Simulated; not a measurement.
Input (B3LYP-D3(BJ)/def2-TZVP):

Input:
```yaml
crystal:
  periodic: [false, false, false]
  atoms:
    - {symbol: Si, position_ang: [-0.00199068, 0.01377828, 0.86224243]}
    - {symbol: Cl, position_ang: [1.04972024, 1.19418930, -0.44560419]}
    - {symbol: Cl, position_ang: [-1.00804765, -1.21509337, -0.43732480]}
basis:
  gaussian:
    orbitals: def2-TZVP
hamiltonian:
  xc: b3lyp
  dispersion: d3bj
relax: {f_tol: 0.002, max_steps: 150}
```

Output:

```
Functional definition: B3LYP
integrals: 0.04 GiB planned
787 factors; their error is unknown
mean field: 0.34 GiB planned
mean field evaluation 1: about -32926.2106 eV, gradient 1.7e1 eV
mean field evaluation 2: about -32925.9951 eV, gradient 2.0e1 eV
mean field evaluation 4: about -32926.8848 eV, gradient 8.5e-1 eV
mean field evaluation 8: about -32926.9714 eV, gradient 1.0e-1 eV
mean field -32926.97136026 eV, -1210.0438787866 hartree, gradient 2.4e-5 eV, S^2 0.000000; 0 other end points of the search recorded, 0 dependent functions left out
the calculation of the forces begins
reference -32926.97157781 eV, -1210.0438867817 hartree; 24, 24 occupied and 87, 87 virtual orbitals, 787 factors
relax step   1: F+E_penalty+E_count = -32927.15552815 eV  Δ(F+E_penalty+E_count) = +0.000e0 eV  max|allowed force component| = 8.358e-1 eV/Å  Δτ_max = 0.0000 Å  (26 SCF iters, accepted)
these checks for a lower state are left out or cut short: starts, cluster_reference, orbital_swaps, neighbouring_geometries, increment
integrals: 0.04 GiB planned
787 factors; their error is unknown
mean field: 0.34 GiB planned
mean field evaluation 16: about -32926.8997 eV, gradient 2.6e0 eV
mean field -32927.00269171 eV, -1210.0450301962 hartree, gradient 7.8e-5 eV, S^2 0.000000; 0 other end points of the search recorded, 0 dependent functions left out
the calculation of the forces begins
reference -32927.00291086 eV, -1210.0450382498 hartree; 24, 24 occupied and 87, 87 virtual orbitals, 787 factors
relax step   2: F+E_penalty+E_count = -32927.18402307 eV  Δ(F+E_penalty+E_count) = -2.849e-2 eV  max|allowed force component| = 1.399e-1 eV/Å  Δτ_max = 0.0533 Å  (25 SCF iters, accepted)
these checks for a lower state are left out or cut short: starts, cluster_reference, orbital_swaps, neighbouring_geometries, increment
integrals: 0.04 GiB planned
787 factors; their error is unknown
mean field: 0.34 GiB planned
mean field -32927.00384165 eV, -1210.0450724557 hartree, gradient 6.8e-5 eV, S^2 0.000000; 0 other end points of the search recorded, 0 dependent functions left out
the calculation of the forces begins
reference -32927.00406069 eV, -1210.0450805056 hartree; 24, 24 occupied and 87, 87 virtual orbitals, 787 factors
relax step   3: F+E_penalty+E_count = -32927.18588230 eV  Δ(F+E_penalty+E_count) = -1.859e-3 eV  max|allowed force component| = 5.194e-3 eV/Å  Δτ_max = 0.0159 Å  (27 SCF iters, accepted)
these checks for a lower state are left out or cut short: starts, cluster_reference, orbital_swaps, neighbouring_geometries, increment
integrals: 0.04 GiB planned
787 factors; their error is unknown
mean field: 0.34 GiB planned
mean field evaluation 32: about -32927.0038 eV, gradient 1.6e-5 eV
mean field -32927.00384105 eV, -1210.0450724338 hartree, gradient 1.6e-5 eV, S^2 0.000000; 0 other end points of the search recorded, 0 dependent functions left out
the calculation of the forces begins
reference -32927.00406009 eV, -1210.0450804835 hartree; 24, 24 occupied and 87, 87 virtual orbitals, 787 factors
relax step   4: F+E_penalty+E_count = -32927.18588320 eV  Δ(F+E_penalty+E_count) = -8.950e-7 eV  max|allowed force component| = 4.489e-4 eV/Å  Δτ_max = 0.0002 Å  (19 SCF iters, accepted)
integrals: 0.04 GiB planned
787 factors; their error is unknown
mean field: 0.34 GiB planned
mean field -32927.00384105 eV, -1210.0450724338 hartree, gradient 1.6e-5 eV, S^2 0.000000; 1 other end points of the search recorded, 0 dependent functions left out
the calculation of the forces begins
reference -32927.00406009 eV, -1210.0450804835 hartree; 24, 24 occupied and 87, 87 virtual orbitals, 787 factors
Total energy: -32927.18610224 eV, -1210.0517704091 hartree
Atom 0 at    -0.002273     0.013924     0.874433 Å, force     0.000010    -0.000006    -0.000449 eV/Å
Atom 1 at     1.075247     1.223837    -0.451845 Å, force    -0.000220    -0.000249     0.000227 eV/Å
Atom 2 at    -1.033292    -1.244887    -0.443274 Å, force     0.000210     0.000255     0.000222 eV/Å
Dipole moment:    -0.003859     0.004058     0.219424 e Å
```
